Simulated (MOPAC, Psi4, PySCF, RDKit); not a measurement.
Internal rotation in C12H12Si, SMILES [SiH3]c1cccc(-c2ccccc2)c1. Scanned: dihedral C5–C6–C7–C8; all other coordinates were relaxed at GFN2-xTB. Points at φ and −φ are mirror images. Heavy atoms are numbered in the order of the SMILES [SiH3]c1cccc(-c2ccccc2)c1, hydrogens after them in the order of the atoms that carry them; the mirror image has the same energies with the sign of each dihedral reversed.

- AM1, restricted, heats of formation // GFN2-xTB (MOPAC)
- MMFF94 // GFN2-xTB (RDKit)
- RKS-B3LYP/6-31G* = restricted B3LYP/6-31G*, spherical d, density fitting // GFN2-xTB (PySCF 2.14.0)
- PBE-D3(BJ)/def2-SVP // GFN2-xTB (Psi4)

Energies relative to the lowest point of each profile, in kcal/mol; the last columns give the difference from PBE-D3(BJ):

| φ / ° | AM1 | MMFF94 | RKS-B3LYP/6-31G* | PBE-D3(BJ)/def2-SVP | AM1 − PBE-D3(BJ)/def2-SVP | MMFF94 − PBE-D3(BJ)/def2-SVP | RKS-B3LYP/6-31G* − PBE-D3(BJ)/def2-SVP |
|---|---|---|---|---|---|---|---|
| -160 | 0.9 | 2.7 | 0.8 | 0.4 | 0.6 | 2.3 | 0.4 |
| -140 | 0.0 | 0.5 | 0.0 | 0.0 | 0.0 | 0.5 | 0.0 |
| -120 | 0.5 | 0.0 | 0.9 | 1.1 | -0.6 | -1.1 | -0.2 |
| -100 | 1.0 | 0.2 | 2.3 | 2.6 | -1.5 | -2.4 | -0.3 |
| -80 | 1.0 | 0.2 | 2.3 | 2.6 | -1.5 | -2.4 | -0.3 |
| -60 | 0.5 | 0.0 | 0.9 | 1.1 | -0.7 | -1.1 | -0.2 |
| -40 | 0.0 | 0.5 | 0.0 | 0.0 | 0.0 | 0.5 | 0.0 |
| -20 | 1.0 | 2.6 | 0.7 | 0.4 | 0.6 | 2.2 | 0.3 |
| 0 | 2.3 | 4.8 | 2.1 | 1.2 | 1.1 | 3.7 | 0.9 |
| 20 | 1.0 | 2.6 | 0.7 | 0.4 | 0.6 | 2.2 | 0.3 |
| 40 | 0.0 | 0.5 | 0.0 | 0.0 | 0.0 | 0.5 | 0.0 |
| 60 | 0.5 | 0.0 | 0.9 | 1.1 | -0.7 | -1.1 | -0.2 |
| 80 | 1.0 | 0.2 | 2.3 | 2.6 | -1.5 | -2.4 | -0.3 |
| 100 | 1.0 | 0.2 | 2.3 | 2.6 | -1.5 | -2.4 | -0.3 |
| 120 | 0.5 | 0.0 | 0.9 | 1.1 | -0.6 | -1.1 | -0.2 |
| 140 | 0.0 | 0.5 | 0.0 | 0.0 | 0.0 | 0.5 | 0.0 |
| 160 | 0.9 | 2.7 | 0.8 | 0.4 | 0.6 | 2.3 | 0.4 |
| 180 | 2.3 | 4.8 | 2.1 | 1.2 | 1.1 | 3.7 | 0.9 |

AM1 is furthest from PBE-D3(BJ)/def2-SVP at -100 (-1.5 kcal/mol, below); its mean absolute difference over the points is 0.7 kcal/mol.

MMFF94 is furthest from PBE-D3(BJ)/def2-SVP at 180 (3.7 kcal/mol, above); its mean absolute difference over the points is 1.8 kcal/mol.

RKS-B3LYP/6-31G* is furthest from PBE-D3(BJ)/def2-SVP at 180 (0.9 kcal/mol, above); its mean absolute difference over the points is 0.3 kcal/mol.

MMFF94 has few fitted parameters for silicon.
